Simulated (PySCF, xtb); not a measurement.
Positional isomers: benzene methoxy+trifluoromethyl. Isolated molecules, 0 K electronic values unless said otherwise. One relaxed conformer stands for each flexible species; it need not be the lowest. Strings in code marks are SMILES.

Quantity: electronic energy of isomers of C8H7F3O relative to `COc1ccc(C(F)(F)F)cc1` (C–O–C–C torsion 0°), in kJ/mol.

Level 1: B3LYP-D3(BJ)/def2-TZVP // PBE0-D3(BJ)/def2-SVP (PySCF)
Level 2: M06-2X/def2-TZVP // PBE0-D3(BJ)/def2-SVP (PySCF)
Level 3: GFN2-xTB (xtb)

```tsv
species	level 1	level 2	level 3
`COc1ccccc1C(F)(F)F` (C–O–C–C torsion 0°)	9.51	8.50	4.94
```
